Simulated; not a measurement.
Reaction (substitution at a C–Ge bond): `[OH][GeH2][CH2][GeH2][OH]` + NH₃ → `N[CH2][GeH2][OH]` + `[OH][GeH3]`

Calculated with an electronic-structure code (gas phase, PBE0-D4/def2-TZVP geometries, no zero-point term in ΔE). CCSD(T)/CBS adds triple-zeta CCSD(T) − MP2 to the extrapolated MP2 energy (def2 sets, frozen cores). This one scheme is used for every species. For Ge outer-core shells are correlated without core-valence functions, which leaves a few kJ/mol of doubt a bond. Scalar relativity is left out up to krypton. One conformer a species, not always the lowest.

| species | HF/def2-QZVPP energy (Eh) |
| --- | --- |
| `[OH][GeH2][CH2][GeH2][OH]` | -4343.21900 |
| NH₃ | -56.22439 |
| `N[CH2][GeH2][OH]` | -2246.75748 |
| `[OH][GeH3]` | -2152.65251 |

Q: Work out ΔE.

A: ΔE = (-2246.75748) + (-2152.65251) − (-4343.21900) − (-56.22439) = 0.03340 Eh = +21.0 kcal/mol. CCSD(T)/CBS gives +27.2 kcal/mol.

Largest T1 diagnostic among the species: 0.011.

In def2-TZVPP, CCSD(T) changes the Hartree–Fock value by +5.7 kcal/mol (the triples alone add +0.8 kcal/mol) and MP2 changes it by +7.4 kcal/mol. The D4 term adds +2.4 kcal/mol with B3LYP and +1.3 kcal/mol with PBE0; it sums over pairs of atoms, weighted by their polarisabilities, and B3LYP, whose exchange is more repulsive, gets the larger term.

B3LYP here is the variant with VWN-RPA as its local correlation; programs differ in this.

Wall-clock times of runs on species here (4 to 13 atoms): PBE0-D4/def2-TZVPP single point (4 runs), 0.4 to 14 s each on 2 to 4 threads, plus one NVIDIA H100 GPU for one of the runs; PBE0-D4/def2-TZVP relaxation (4 runs), 2.2 s to 1.8 min each on 2 to 4 threads, plus one NVIDIA H100 GPU for one of the runs. They ran on various AMD EPYC, Arm Neoverse and Intel Xeon processors. The hosts and some GPUs were shared, and the program was a development build.
